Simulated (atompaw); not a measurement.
Yb (Z = 70): PAW (atompaw) pseudisation with PBEsol, scalar-relativistic reference atom.

| Property | Result |
| --- | --- |
| Element | Yb |
| Generator | atompaw 4.2.0.5 |
| Type | PAW |
| Functional | PBEsol |
| Relativity | scalar-relativistic |
| Frozen core | [Kr] 4d10 4f14 |
| Valence charge | 10 |
| Reference configuration | 5s2 5p6 5d0 6s0 6p0 (charge +2) |
| Partial waves | 5s (bound): rc 2.05 bohr; 6s (bound, empty): rc 1.70 bohr; 5p (bound): rc 1.80 bohr; 6p (bound, empty): rc 2.05 bohr; 5d (bound, empty): rc 2.75 bohr; 5d channel at -0.65 Ry: rc 2.75 bohr |
| Local potential | ultrasoft scheme with l = 3 at 0 Ry, radius 2.60 bohr |
| Core correction | smooth core density matched at 2.25 bohr |
| Augmentation charge | besselshape compensation charge, radius 2.05 bohr; PAW radius 2.75 bohr; waves and projectors: custom rrkj vanderbiltortho |

All-electron outer shells of the reference configuration (PBEsol, scalar-relativistic, ld1.x):

| shell | level (eV) | outermost node (bohr) | outermost maximum (bohr) |
| --- | --- | --- | --- |
| 5s | -69.77 | 0.58 | 1.07 |
| 5p | -42.19 | 0.62 | 1.24 |
| 4f | -17.66 | – | 0.49 |
| 6s | -15.06 | 1.45 | 2.90 |
| 5d | -13.30 | 0.70 | 1.85 |
| 6p | -10.28 | 1.75 | 3.63 |

What the tests gave:

* Cutoffs needed: 25 Ry and 45 Ry (the cutoffs (Ry, on a coarse ladder) from which the occupation-weighted sum of valence levels, in a spherical-Bessel basis at the reference potential, stays within 10 and 1 mRy of its value at 400 Ry)
* Ghost test: no extra level below or beside the all-electron valence levels (s, p, d, f tested) (spherical-Bessel basis up to 400 Ry, 20 bohr box)
* Lowest eigenvalue of the overlap operator: 0.20 (p channel)
* Overlap eigenvalues printed by atompaw (projector basis): 0.192, 0.326, 0.342, 10.7, 29.4, 3.81e+05
* Share of each valence orbital outside the PAW sphere: 5s 0 %, 6s 66 %, 5p 2 %, 6p 86 %, 5d 31 %

Generation and tests took about 44 s on one core of a shared server CPU.
